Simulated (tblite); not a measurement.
Record of a relaxation.

Species: C3HClNSe (doublet state).
Bonds: Cl1–C2, C2–C3 (aromatic), C3–N4 (aromatic), N4–C5 (aromatic), C5–Se6 (aromatic), C2–Se6 (aromatic). Hydrogens: H7 on C5.
Bond orders are those of one Lewis drawing.

Computed with GFN2-xTB (tblite), gas phase: L-BFGS steps from a force-field or distance-geometry start until the largest atomic force falls under 0.01 eV/Å. 14 of its 23 geometries are shown.

Step 0: E = -474.3992 eV, largest atomic force 2.842 eV/Å
```
atom  x, y, z in Å  |  force x, y, z in eV/Å
Cl1     3.019    0.208   -0.430   -1.719   0.212   0.313
C2      1.290    0.087   -0.122    0.165  -0.437   0.021
C3      0.528   -0.999   -0.004    0.475  -0.020  -0.170
N4     -0.729   -0.973    0.219   -1.747  -1.748   0.356
C5     -1.457    0.076    0.409    2.773   0.163  -0.603
Se6    -0.130    1.495    0.202   -0.299   1.754   0.139
H7     -2.518    0.111    0.598    0.353   0.076  -0.055
```

Step 2: E = -474.8340 eV, largest atomic force 1.597 eV/Å
```
atom  x, y, z in Å  |  force x, y, z in eV/Å
Cl1     2.939    0.221   -0.416   -0.395   0.306   0.077
C2      1.290    0.060   -0.120   -0.580  -0.582   0.122
C3      0.525   -0.998   -0.007   -0.537  -0.130   0.054
N4     -0.771   -1.059    0.228    0.221   0.901   0.041
C5     -1.362    0.092    0.388    0.068  -0.843  -0.099
Se6    -0.143    1.573    0.208   -0.327   0.076   0.071
H7     -2.474    0.117    0.591    1.551   0.272  -0.266
```

Step 3: E = -474.9086 eV, largest atomic force 1.244 eV/Å
```
atom  x, y, z in Å  |  force x, y, z in eV/Å
Cl1     2.914    0.229   -0.411   -0.130   0.301   0.029
C2      1.280    0.044   -0.117   -0.367  -0.306   0.080
C3      0.515   -1.000   -0.007   -0.299  -0.417   0.022
N4     -0.777   -1.065    0.231    0.420   0.389  -0.047
C5     -1.339    0.081    0.381   -0.515  -0.061   0.068
Se6    -0.152    1.593    0.211   -0.307  -0.174   0.053
H7     -2.438    0.123    0.585    1.197   0.268  -0.205
```

Step 5: E = -474.9700 eV, largest atomic force 0.378 eV/Å
```
atom  x, y, z in Å  |  force x, y, z in eV/Å
Cl1     2.885    0.248   -0.405   -0.005   0.251   0.005
C2      1.262    0.021   -0.113   -0.040  -0.060   0.014
C3      0.504   -1.021   -0.008    0.162  -0.303  -0.034
N4     -0.776   -1.066    0.233    0.008  -0.022  -0.016
C5     -1.324    0.080    0.376    0.151   0.223  -0.015
Se6    -0.172    1.603    0.215   -0.113  -0.361   0.004
H7     -2.376    0.140    0.575   -0.163   0.273   0.043
```

Step 7: E = -474.9885 eV, largest atomic force 0.267 eV/Å
```
atom  x, y, z in Å  |  force x, y, z in eV/Å
Cl1     2.877    0.272   -0.403   -0.082   0.185   0.020
C2      1.254    0.010   -0.111    0.034  -0.052  -0.006
C3      0.508   -1.047   -0.009    0.054   0.058   0.000
N4     -0.772   -1.065    0.232   -0.120  -0.130   0.006
C5     -1.314    0.089    0.374    0.013  -0.195  -0.003
Se6    -0.183    1.581    0.216    0.257  -0.048  -0.053
H7     -2.366    0.164    0.574   -0.155   0.182   0.036
```

Step 8: E = -474.9953 eV, largest atomic force 0.334 eV/Å
```
atom  x, y, z in Å  |  force x, y, z in eV/Å
Cl1     2.872    0.288   -0.402   -0.054   0.152   0.014
C2      1.253    0.005   -0.110    0.009   0.000  -0.001
C3      0.511   -1.056   -0.010   -0.148   0.076   0.035
N4     -0.774   -1.069    0.231   -0.019  -0.119  -0.006
C5     -1.312    0.088    0.373   -0.152  -0.257   0.022
Se6    -0.179    1.570    0.215    0.324   0.052  -0.060
H7     -2.368    0.180    0.575    0.040   0.098  -0.004
```

Step 10: E = -475.0085 eV, largest atomic force 0.273 eV/Å
```
atom  x, y, z in Å  |  force x, y, z in eV/Å
Cl1     2.856    0.331   -0.398    0.003   0.036   0.003
C2      1.248   -0.007   -0.108   -0.108   0.125   0.020
C3      0.510   -1.074   -0.010   -0.242  -0.005   0.040
N4     -0.780   -1.086    0.230    0.055  -0.008   0.000
C5     -1.312    0.074    0.373   -0.172  -0.046   0.025
Se6    -0.152    1.547    0.209    0.220   0.010  -0.037
H7     -2.368    0.220    0.577    0.243  -0.112  -0.052
```

Step 12: E = -475.0143 eV, largest atomic force 0.191 eV/Å
```
atom  x, y, z in Å  |  force x, y, z in eV/Å
Cl1     2.849    0.348   -0.396   -0.055  -0.037   0.011
C2      1.239   -0.005   -0.106   -0.112   0.153   0.021
C3      0.503   -1.079   -0.009    0.010  -0.072  -0.008
N4     -0.784   -1.093    0.231   -0.029   0.053   0.017
C5     -1.314    0.067    0.373    0.139   0.113  -0.026
Se6    -0.131    1.539    0.204    0.068  -0.108  -0.013
H7     -2.359    0.228    0.576   -0.020  -0.101  -0.002
```

Step 14: E = -475.0202 eV, largest atomic force 0.228 eV/Å
```
atom  x, y, z in Å  |  force x, y, z in eV/Å
Cl1     2.840    0.357   -0.394   -0.139  -0.074   0.024
C2      1.218    0.010   -0.103   -0.007   0.072   0.001
C3      0.498   -1.084   -0.008    0.175  -0.067  -0.034
N4     -0.788   -1.094    0.233   -0.017   0.046   0.004
C5     -1.310    0.070    0.372    0.214   0.071  -0.034
Se6    -0.103    1.524    0.199   -0.034  -0.057   0.005
H7     -2.351    0.222    0.574   -0.191   0.009   0.035
```

Step 15: E = -475.0219 eV, largest atomic force 0.126 eV/Å
```
atom  x, y, z in Å  |  force x, y, z in eV/Å
Cl1     2.837    0.354   -0.394   -0.106  -0.050   0.018
C2      1.214    0.015   -0.102    0.008   0.019  -0.002
C3      0.499   -1.085   -0.009    0.121  -0.029  -0.021
N4     -0.788   -1.092    0.233    0.023   0.024  -0.008
C5     -1.307    0.073    0.372    0.082   0.005  -0.010
Se6    -0.100    1.522    0.199   -0.018  -0.004   0.002
H7     -2.352    0.217    0.573   -0.109   0.035   0.021
```

Step 17: E = -475.0227 eV, largest atomic force 0.044 eV/Å
```
atom  x, y, z in Å  |  force x, y, z in eV/Å
Cl1     2.834    0.351   -0.393   -0.015  -0.015   0.002
C2      1.213    0.017   -0.102   -0.013   0.006   0.002
C3      0.502   -1.087   -0.009    0.004   0.001   0.001
N4     -0.785   -1.090    0.232    0.036  -0.003  -0.010
C5     -1.305    0.075    0.372   -0.034  -0.027   0.009
Se6    -0.101    1.522    0.199    0.006   0.022  -0.001
H7     -2.354    0.217    0.574    0.017   0.017  -0.003
```

Step 19: E = -475.0228 eV, largest atomic force 0.013 eV/Å
```
atom  x, y, z in Å  |  force x, y, z in eV/Å
Cl1     2.832    0.350   -0.393    0.010  -0.005  -0.002
C2      1.212    0.018   -0.102   -0.007   0.011   0.001
C3      0.503   -1.087   -0.009   -0.002   0.003   0.001
N4     -0.784   -1.090    0.232   -0.001  -0.009  -0.001
C5     -1.306    0.073    0.372    0.000  -0.005   0.001
Se6    -0.101    1.522    0.199   -0.007  -0.002   0.001
H7     -2.354    0.218    0.574    0.007   0.007  -0.002
```

Step 20: E = -475.0228 eV, largest atomic force 0.011 eV/Å
```
atom  x, y, z in Å  |  force x, y, z in eV/Å
Cl1     2.832    0.349   -0.393    0.006  -0.003  -0.001
C2      1.212    0.018   -0.102   -0.001   0.009   0.000
C3      0.503   -1.087   -0.009    0.002   0.004   0.000
N4     -0.784   -1.091    0.232   -0.006  -0.006   0.001
C5     -1.306    0.073    0.372    0.008  -0.001  -0.001
Se6    -0.101    1.523    0.199   -0.007  -0.008   0.001
H7     -2.354    0.218    0.574   -0.001   0.006   0.000
```

Step 22: E = -475.0228 eV, largest atomic force 0.006 eV/Å
```
atom  x, y, z in Å  |  force x, y, z in eV/Å
Cl1     2.833    0.349   -0.393   -0.003  -0.001   0.000
C2      1.211    0.019   -0.102    0.003   0.001  -0.001
C3      0.503   -1.086   -0.009    0.002   0.003  -0.001
N4     -0.784   -1.091    0.232   -0.002   0.000   0.001
C5     -1.306    0.073    0.372    0.004   0.001  -0.001
Se6    -0.101    1.523    0.199   -0.002  -0.006   0.000
H7     -2.353    0.219    0.574   -0.003   0.001   0.000
```

Question: Summarise the path.

Answer: The energy falls by 0.6236 eV from step 0 to step 22; nine tenths of that is first reached at step 5. It falls at every step. The largest force goes from 2.842 to 0.006 eV/Å. Among the bonds Cl1–C2 changes most, from 1.761 to 1.680 Å; the atoms move by 0.150 Å rms after alignment.

Question: Follow the three bonds and two angles with the largest change from start to end.

Answer: 
```csv
step,E above end (eV),largest force (eV/Å),Cl1–C2 (Å),C5–Se6 (Å),C3–N4 (Å),N4–C5–Se6 (°),C3–N4–C5 (°)
0,0.6236,2.842,1.761,1.954,1.277,101.0,126.7
1,0.3991,1.539,1.735,1.940,1.310,105.6,122.5
2,0.1888,1.597,1.684,1.927,1.318,112.4,115.2
3,0.1142,1.244,1.671,1.929,1.315,114.8,114.0
4,0.0643,0.458,1.663,1.928,1.307,116.3,113.9
5,0.0529,0.378,1.665,1.917,1.303,116.5,114.3
6,0.0393,0.366,1.670,1.889,1.302,116.7,114.9
7,0.0343,0.267,1.670,1.879,1.303,116.8,115.1
8,0.0275,0.334,1.669,1.872,1.307,116.8,115.1
9,0.0200,0.327,1.667,1.874,1.310,116.6,115.0
10,0.0144,0.273,1.668,1.882,1.312,116.2,114.8
11,0.0110,0.217,1.670,1.891,1.311,116.0,114.7
12,0.0085,0.191,1.674,1.896,1.310,115.7,114.6
13,0.0058,0.257,1.678,1.899,1.308,115.5,114.5
14,0.0026,0.228,1.684,1.898,1.308,115.3,114.4
15,0.0010,0.126,1.684,1.893,1.309,115.3,114.4
16,0.0003,0.050,1.681,1.890,1.310,115.3,114.5
17,0.0001,0.044,1.680,1.891,1.310,115.2,114.6
18,0.0000,0.019,1.679,1.892,1.310,115.2,114.7
19,0.0000,0.013,1.679,1.893,1.310,115.2,114.7
20,0.0000,0.011,1.680,1.893,1.309,115.2,114.7
21,0.0000,0.010,1.680,1.893,1.310,115.2,114.7
22,0.0000,0.006,1.680,1.893,1.310,115.2,114.6
```

The cost below is that of the whole relaxation. On one thread, Arm Neoverse V1 (aarch64), no GPU, on a shared host, this took 0.12 s wall.
